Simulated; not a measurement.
All-electron atom: the iridium ion Ir3+ in [Xe] 4f14 5d6 (the NIST ground configuration). Calculated with a radial shooting solver on a logarithmic mesh with Libxc functionals: Dirac Kohn-Sham, XLYP, spin-unpolarised, spherical densities, finite nucleus; open shells are shared between the two j in proportion to 2j + 1; Fermi nuclear charge, rms radius 5.4032 fm.

Radial electron density D(r) = 4 pi r^2 rho(r):

| r (bohr) | D(r) (e/bohr) |
|---|---|
| 0.0008725 | 7.666 |
| 0.001008 | 9.536 |
| 0.001154 | 11.68 |
| 0.001333 | 14.43 |
| 0.00154 | 17.75 |
| 0.001778 | 21.71 |
| 0.002054 | 26.41 |
| 0.002372 | 31.91 |
| 0.002717 | 37.90 |
| 0.003138 | 45.07 |
| 0.003624 | 53.07 |
| 0.004185 | 61.78 |
| 0.004834 | 70.97 |
| 0.005582 | 80.31 |
| 0.006396 | 88.86 |
| 0.007386 | 97.08 |
| 0.00853 | 103.8 |
| 0.009851 | 108.5 |
| 0.01138 | 110.6 |
| 0.01314 | 110.0 |
| 0.01517 | 107.2 |
| 0.01739 | 103.3 |
| 0.02008 | 99.51 |
| 0.02319 | 97.85 |
| 0.02678 | 100.1 |
| 0.03093 | 107.1 |
| 0.03572 | 118.0 |
| 0.04092 | 129.5 |
| 0.04726 | 139.1 |
| 0.05458 | 142.2 |
| 0.06303 | 137.2 |
| 0.07279 | 126.2 |
| 0.08407 | 115.3 |
| 0.09631 | 111.0 |
| 0.1112 | 115.8 |
| 0.1285 | 126.0 |
| 0.1484 | 131.9 |
| 0.1713 | 125.1 |
| 0.1979 | 105.6 |
| 0.2267 | 84.52 |
| 0.2618 | 71.51 |
| 0.3024 | 72.59 |
| 0.3492 | 80.67 |
| 0.4033 | 83.64 |
| 0.4657 | 75.10 |
| 0.5379 | 58.31 |
| 0.6162 | 42.05 |
| 0.7117 | 29.78 |
| 0.8219 | 23.13 |
| 0.9492 | 19.48 |
| 1.096 | 16.26 |
| 1.266 | 12.59 |
| 1.45 | 9.047 |
| 1.675 | 5.809 |
| 1.935 | 3.410 |
| 2.234 | 1.825 |
| 2.58 | 0.8767 |
| 2.98 | 0.3683 |
| 3.414 | 0.1393 |
| 3.943 | 0.04031 |
| 4.553 | 0.008778 |
| 5.259 | 0.001387 |

D(r) has 4 maxima, at r = 0.0118, 0.0537, 0.150, 0.391 bohr, and minima at 0.0232, 0.0963, 0.277 bohr, inside which lie 2.03, 11.09, 29.97 electrons.

Timing: the run behind this took 0.19 s of wall time on one thread (processor not recorded).
